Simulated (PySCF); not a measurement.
## Electron correlation in At⁻ (astatine, charge -1)

[Rn], closed-shell 1S. Computed with PySCF 2.14 in aug-cc-pwCVTZ-DK3 with one added diffuse shell each of s, d, f type (12s10p9d6f1g, 138 functions), with the spin-free X2C one-electron Hamiltonian (Gaussian nucleus). Frozen: [Xe] 4f14 5d10; 8 electrons correlated.

MP2 pair energies summed by pair of shells (mhartree):

| pair | energy | share (%) |
| --- | --- | --- |
| 6p-6p | -97.26 | 69.9 |
| 6s-6p | -35.58 | 25.6 |
| 6s-6s | -6.25 | 4.5 |

Total MP2 correlation energy: -139.10 mhartree.

Same-spin part -33.29 and opposite-spin part -105.81 mhartree; SCS-MP2 scales them by 1/3 and 6/5 to -138.07 mhartree.
